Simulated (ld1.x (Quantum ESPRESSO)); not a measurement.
## Pseudopotential generation for francium (Fr): ultrasoft, PBE, fully relativistic.

Input for ld1.x (Quantum ESPRESSO) 7.5:

```
&input
   title='Fr', zed=87., rel=2, dft='PBE', iswitch=3,
   config='[Rn] 6d0 7s0 7p1', rel_dist='average',
   nld=5, rlderiv=4.75, eminld=-4.0, emaxld=5.0, deld=0.02
 /
 &inputp
   pseudotype=3, tm=.true., lloc=-1, rcloc=4.05,
   nlcc=.true.,
   which_augfun='PSQ', rmatch_augfun_nc=.true.,
   file_pseudopw='Fr.UPF', file_wfcaegen='ae.wfc', file_wfcncgen='nc.wfc', file_beta='beta', file_chi='chi', file_wfcusgen='us.wfc'
 /
6
6S  1  0   2.00   0.00  3.30  3.55  0.0
7S  2  0   0.00   0.00  3.30  3.55  0.0
6P  2  1   6.00   0.00  3.30  4.40  0.0
7P  3  1   1.00   0.00  3.30  4.40  0.0
6D  3  2   0.00   0.00  3.25  4.15  0.0
6D  3  2   0.00   3.65  3.25  4.15  0.0
 &test
   configts(1)='6s2 6p6 6d0 7s0 7p1'
 /
```

Command:

```bash
ld1.x < Fr.in > Fr.out
```

The program printed (shortened: banner, matrices, multipoles, cross overlaps and the repeated all-electron block are left out):

```
Program LD1 v.7.5
 classical turning point too close to mesh           7           1           1
 classical turning point too close to mesh           7           1          -2
     --------------------------- All-electron run ----------------------------

     Fr
     dirac relativistic calculation

     atomic number is 87.00
     dft =PBE   lsd =0 sic =0 latt =0  beta=0.20 tr2=1.0E-14
     Exchange-correlation= PBE
                           (   1   4   3   4   0   0   0)
     mesh =1287 r(mesh) = 100.39294 a.u. xmin = -7.00 dx = 0.01250
     1 Ry =  13.60569312 eV, c = 137.03599908

     n l j   nl                  e(Ry)          e(Ha)          e(eV)
     Spin orbit split results
     1 0 0.5 1S 1( 2.00)     -7439.0112     -3719.5056   -101212.9037
     2 0 0.5 2S 1( 2.00)     -1359.5248      -679.7624    -18497.2778
     2 1 0.5 2P 1( 2.00)     -1308.1990      -654.0995    -17798.9546
     2 1 1.5 2P 1( 4.00)     -1094.3004      -547.1502    -14888.7156
     3 0 0.5 3S 1( 2.00)      -335.3514      -167.6757     -4562.6885
     3 1 0.5 3P 1( 2.00)      -312.1393      -156.0697     -4246.8717
     3 1 1.5 3P 1( 4.00)      -263.6012      -131.8006     -3586.4771
     4 0 0.5 4S 1( 2.00)       -81.1931       -40.5965     -1104.6879
     4 1 0.5 4P 1( 2.00)       -70.9358       -35.4679      -965.1301
     4 1 1.5 4P 1( 4.00)       -58.6574       -29.3287      -798.0744
     3 2 1.5 3D 1( 4.00)      -226.2288      -113.1144     -3077.9999
     3 2 2.5 3D 1( 6.00)      -216.1197      -108.0598     -2940.4580
     5 0 0.5 5S 1( 2.00)       -16.3311        -8.1656      -222.1965
     5 1 0.5 5P 1( 2.00)       -12.5708        -6.2854      -171.0346
     5 1 1.5 5P 1( 4.00)        -9.9415        -4.9707      -135.2607
     4 2 1.5 4D 1( 4.00)       -42.1452       -21.0726      -573.4153
     4 2 2.5 4D 1( 6.00)       -39.8620       -19.9310      -542.3502
     6 0 0.5 6S 1( 2.00)        -2.1829        -1.0915       -29.7003
     5 2 1.5 5D 1( 4.00)        -4.5310        -2.2655       -61.6476
     5 2 2.5 5D 1( 6.00)        -4.1663        -2.0832       -56.6854
     4 3 2.5 4F 1( 6.00)       -18.2785        -9.1392      -248.6915
     4 3 3.5 4F 1( 8.00)       -17.7186        -8.8593      -241.0735
     6 1 0.5 6P 1( 2.00)        -1.2477        -0.6239       -16.9763
     6 1 1.5 6P 1( 4.00)        -0.9103        -0.4552       -12.3853
     6 2 1.5 6D 1( 0.00)        -0.0781        -0.0390        -1.0623
     6 2 2.5 6D 1( 0.00)        -0.0702        -0.0351        -0.9549
     7 0 0.5 7S 1( 0.00)        -0.2143        -0.1071        -2.9155
     7 1 0.5 7P 1( 0.33)        -0.1047        -0.0524        -1.4246
     7 1 1.5 7P 1( 0.67)        -0.0887        -0.0444        -1.2069
     Averaged results
     1 0     1S 1( 2.00)     -7439.0112     -3719.5056   -101212.9037
     2 0     2S 1( 2.00)     -1359.5248      -679.7624    -18497.2778
     2 1     2P 1( 6.00)     -1165.6000      -582.8000    -15858.7952
     3 0     3S 1( 2.00)      -335.3514      -167.6757     -4562.6885
     3 1     3P 1( 6.00)      -279.7806      -139.8903     -3806.6086
     4 0     4S 1( 2.00)       -81.1931       -40.5965     -1104.6879
     4 1     4P 1( 6.00)       -62.7502       -31.3751      -853.7596
     3 2     3D 1(10.00)      -220.1633      -110.0817     -2995.4748
     5 0     5S 1( 2.00)       -16.3311        -8.1656      -222.1965
     5 1     5P 1( 6.00)       -10.8179        -5.4090      -147.1853
     4 2     4D 1(10.00)       -40.7753       -20.3877      -554.7762
     6 0     6S 1( 2.00)        -2.1829        -1.0915       -29.7003
     5 2     5D 1(10.00)        -4.3122        -2.1561       -58.6703
     4 3     4F 1(14.00)       -17.9585        -8.9793      -244.3384
     6 1     6P 1( 6.00)        -1.0228        -0.5114       -13.9157
     6 2     6D 1( 0.00)        -0.0733        -0.0367        -0.9978
     7 0     7S 1( 0.00)        -0.2143        -0.1071        -2.9155
     7 1     7P 1( 1.00)        -0.0940        -0.0470        -1.2795

     final scf error:  7.1E-15 reached in  38 iterations

     Etot =  -48657.406026 Ry,  -24328.703013 Ha, -662017.734545 eV

     Ekin =   58061.485137 Ry,   29030.742568 Ha,  789966.749038 eV
     Encl = -124286.849610 Ry,  -62143.424805 Ha,-1691008.735015 eV
     Eh   =   18433.916701 Ry,    9216.958350 Ha,  250806.213683 eV
     Exc  =    -865.958253 Ry,    -432.979127 Ha,  -11781.962252 eV

     normalization and overlap integrals

     s(1S/1S) =  1.000000  <r> =   0.0148  <r2> =    0.0003  r(max) =   0.0090
     s(2S/2S) =  1.000000  <r> =   0.0614  <r2> =    0.0045  r(max) =   0.0528
     s(2P/2P) =  1.000000  <r> =   0.0501  <r2> =    0.0032  r(max) =   0.0386
     s(2P/2P) =  1.000000  <r> =   0.0597  <r2> =    0.0043  r(max) =   0.0466
     s(3S/3S) =  1.000000  <r> =   0.1598  <r2> =    0.0294  r(max) =   0.1491
     s(3P/3P) =  1.000000  <r> =   0.1506  <r2> =    0.0265  r(max) =   0.1383
     s(3P/3P) =  1.000000  <r> =   0.1679  <r2> =    0.0328  r(max) =   0.1548
     s(4S/4S) =  1.000000  <r> =   0.3499  <r2> =    0.1383  r(max) =   0.3317
     s(4P/4P) =  1.000000  <r> =   0.3495  <r2> =    0.1392  r(max) =   0.3276
     s(4P/4P) =  1.000000  <r> =   0.3849  <r2> =    0.1684  r(max) =   0.3621
     s(3D/3D) =  1.000000  <r> =   0.1453  <r2> =    0.0248  r(max) =   0.1205
     s(3D/3D) =  1.000000  <r> =   0.1505  <r2> =    0.0264  r(max) =   0.1236
     s(5S/5S) =  1.000000  <r> =   0.7505  <r2> =    0.6301  r(max) =   0.7023
     s(5P/5P) =  1.000000  <r> =   0.7893  <r2> =    0.7004  r(max) =   0.7291
     s(5P/5P) =  1.000000  <r> =   0.8719  <r2> =    0.8545  r(max) =   0.8058
     s(4D/4D) =  1.000000  <r> =   0.3850  <r2> =    0.1710  r(max) =   0.3531
     s(4D/4D) =  1.000000  <r> =   0.3960  <r2> =    0.1807  r(max) =   0.3621
     s(6S/6S) =  1.000000  <r> =   1.7652  <r2> =    3.4940  r(max) =   1.5826
     s(5D/5D) =  1.000000  <r> =   1.0167  <r2> =    1.1805  r(max) =   0.8906
     s(5D/5D) =  1.000000  <r> =   1.0495  <r2> =    1.2587  r(max) =   0.9246
     s(4F/4F) =  1.000000  <r> =   0.3945  <r2> =    0.1839  r(max) =   0.3116
     s(4F/4F) =  1.000000  <r> =   0.4002  <r2> =    0.1892  r(max) =   0.3156
     s(6P/6P) =  1.000000  <r> =   2.0480  <r2> =    4.7466  r(max) =   1.7711
     s(6P/6P) =  1.000000  <r> =   2.3329  <r2> =    6.1745  r(max) =   2.0069
     s(6D/6D) =  1.000000  <r> =   5.7450  <r2> =   41.2275  r(max) =   3.5222
     s(6D/6D) =  1.000000  <r> =   6.1951  <r2> =   47.5377  r(max) =   3.8927
     s(7S/7S) =  1.000000  <r> =   5.4047  <r2> =   33.3727  r(max) =   4.4110
     s(7P/7P) =  1.000000  <r> =   7.4760  <r2> =   63.2505  r(max) =   6.5804
     s(7P/7P) =  1.000000  <r> =   8.2388  <r2> =   76.2027  r(max) =   7.2724

     ------------------------ End of All-electron run ------------------------

     --------------------- Generating US pseudopotential ---------------------

      Generating local potential from pseudized AE potential:
      Matching radius rcloc =   4.0500

      Local pseudo, rcloc= 4.092 Estimated cut-off energy=     3.80 Ry

      Computing core charge for nlcc:

       r > 1.40 : true rho core
       r < 1.40 : rho core = a sin(br)/r    a=  10.80  b=   1.93

      Integrated core pseudo-charge :  10.14

     Fully relativistic calculation: |psi|^2

     Wfc 6S LC norm =  0.99980823 SC norm =  0.00019177 missing  0.00000000

     Wfc 7S LC norm =  0.99998075 SC norm =  0.00001847 missing  0.00000078

     Wfc 6P LC norm =  0.99985967 SC norm =  0.00014032 missing  0.00000001

     Wfc 6P LC norm =  0.99989261 SC norm =  0.00010733 missing  0.00000006

     Wfc 7P LC norm =  0.99999171 SC norm =  0.00000810 missing  0.00000018

     Wfc 7P LC norm =  0.99999333 SC norm =  0.00000557 missing  0.00000110

     Wfc 6D LC norm =  0.99998170 SC norm =  0.00001814 missing  0.00000016

     Wfc 6D LC norm =  0.99998484 SC norm =  0.00001338 missing  0.00000178
      Wfc-us  6S rcutus= 3.522  Estimated cut-off energy=     4.71 Ry
      Wfc-us  7S rcutus= 3.522  Estimated cut-off energy=     9.58 Ry
      Wfc-us  6P rcutus= 4.411  Estimated cut-off energy=     4.64 Ry
      Wfc-us  6P rcutus= 4.411  Estimated cut-off energy=     4.53 Ry
      Wfc-us  7P rcutus= 4.411  Estimated cut-off energy=     8.65 Ry
      Wfc-us  7P rcutus= 4.411  Estimated cut-off energy=     8.48 Ry
      Wfc-us  6D rcutus= 4.196  Estimated cut-off energy=     6.36 Ry
      Wfc-us  6D rcutus= 4.196  Estimated cut-off energy=     6.32 Ry
      Wfc-us  6D rcutus= 4.196  Estimated cut-off energy=    10.17 Ry
      Wfc-us  6D rcutus= 4.196  Estimated cut-off energy=     9.94 Ry

     Q pseudized with Bessel functions
     Expected ecutrho=      47.0002 due to l1=  2   l2=  2

     ------------------- End of pseudopotential generation -------------------

 classical turning point too close to mesh           7           1           1
 classical turning point too close to mesh           7           1          -2
     Computing logarithmic derivative in   4.72497
     Computing logarithmic derivative in   4.72497
     Computing the partial wave expansion
     R is outside the sphere for l=    0 j= 0.50
     R is outside the sphere for l=    0 j= 0.50
     R is outside the sphere for l=    1 j= 0.50
     R is outside the sphere for l=    1 j= 0.50
     R is outside the sphere for l=    1 j= 1.50
     R is outside the sphere for l=    1 j= 1.50
     R is outside the sphere for l=    2 j= 1.50
     R is outside the sphere for l=    2 j= 1.50
     R is outside the sphere for l=    2 j= 2.50
     R is outside the sphere for l=    2 j= 2.50

     ---------------------- Testing the pseudopotential ----------------------

     Fr
     dirac relativistic calculation

     atomic number is 87.00   valence charge is  9.00
     dft =PBE   lsd =0 sic =0 latt =0  beta=0.20 tr2=1.0E-14
     mesh =1287 r(mesh) = 100.39294 xmin = -7.00 dx = 0.01250

     n l  j  nl             e AE (Ry)       e PS (Ry)    De AE-PS (Ry)
     1 0 0.5 6S   1( 2.00)       -2.18293       -2.18293       -0.00000
     2 1 0.5 6P   1( 2.00)       -1.24774       -1.24774       -0.00000
     2 1 1.5 6P   1( 4.00)       -0.91031       -0.91031       -0.00000
     3 2 1.5 6D   1( 0.00)       -0.07808       -0.07808       -0.00000
     3 2 2.5 6D   1( 0.00)       -0.07018       -0.07018       -0.00000
     2 0 0.5 7S   1( 0.00)       -0.21428       -0.21428        0.00000
     3 1 0.5 7P   1( 0.33)       -0.10470       -0.10470       -0.00000
     3 1 1.5 7P   1( 0.67)       -0.08871       -0.08871       -0.00000

     eps = 4.3E-16  iter =  6

     Etot =  -48657.406026 Ry,  -24328.703013 Ha, -662017.734545 eV
     Etotps =   -53.745477 Ry,     -26.872739 Ha,    -731.244469 eV

     Ekin =       4.572668 Ry,       2.286334 Ha,      62.214321 eV
     Encl =     -41.383379 Ry,     -20.691690 Ha,    -563.049560 eV
     Ehrt =      29.806231 Ry,      14.903116 Ha,     405.534433 eV
     Ecxc =     -22.397944 Ry,     -11.198972 Ha,    -304.739554 eV
     (Ecc =     -14.506958 Ry,      -7.253479 Ha,    -197.377224 eV)
     Epseu=     -24.343053 Ry,     -12.171527 Ha,    -331.204109 eV

     ---------------------- End of pseudopotential test ----------------------
```

The ghost test of this file was not conclusive. Its overlap operator is not positive definite in a basis up to 400 Ry (lowest eigenvalue p1/2 -0.0042, p3/2 -0.02, d5/2 -0.03), so the file is unfit for use: the generalised eigenproblem breaks down once the basis is large enough, and its test numbers describe a broken file.

Generation and configuration tests took about 2.8 s on one core of a shared server CPU.

Transferability test of the new file with ld1.x, input:

```
&input
   title='Fr', zed=87., rel=2, dft='PBE', iswitch=2,
   config='[Rn] 6d0 7s0 7p1', rel_dist='average'
 /
 &test
   file_pseudo='Fr.UPF', nconf=8,
   configts(1)='6s2 6p6 6d0 7s0 7p1',
   configts(2)='6s2 6p6 6d0 7s1 7p0',
   configts(3)='6s2 6p6 6d0 7s0 7p0',
   configts(4)='6s2 6p6 6d0 7s0.5 7p0',
   configts(5)='6s1 6p6 6d0 7s1 7p0',
   configts(6)='6s2 6p5 6d0 7s1 7p0',
   configts(7)='6s2 6p6 6d0.5 7s0.5 7p0',
   configts(8)='6s2 6p6 6d1 7s0 7p0'
 /
```

```bash
ld1.x < Fr.test.in > Fr.test.out
```

Pseudopotential blocks of its output, shortened (energy terms left out):

```
     ---------------------- Testing the pseudopotential ----------------------

     n l  j  nl             e AE (Ry)       e PS (Ry)    De AE-PS (Ry)
     1 0 0.5 6S   1( 2.00)       -2.18293       -2.18293       -0.00000
     2 1 0.5 6P   1( 2.00)       -1.24774       -1.24774       -0.00000
     2 1 1.5 6P   1( 4.00)       -0.91031       -0.91031       -0.00000
     3 2 1.5 6D   1( 0.00)       -0.07808       -0.07808       -0.00000
     3 2 2.5 6D   1( 0.00)       -0.07018       -0.07018       -0.00000
     2 0 0.5 7S   1( 0.00)       -0.21428       -0.21428        0.00000
     3 1 0.5 7P   1( 0.33)       -0.10470       -0.10470       -0.00000
     3 1 1.5 7P   1( 0.67)       -0.08871       -0.08871       -0.00000

     eps = 4.8E-16  iter =  6

     Etot =  -48657.406026 Ry,  -24328.703013 Ha, -662017.734547 eV
     Etotps =   -53.745477 Ry,     -26.872739 Ha,    -731.244469 eV

     ---------------------- End of pseudopotential test ----------------------
```

The test run then stopped with an error in chargeps: “negative rho”.
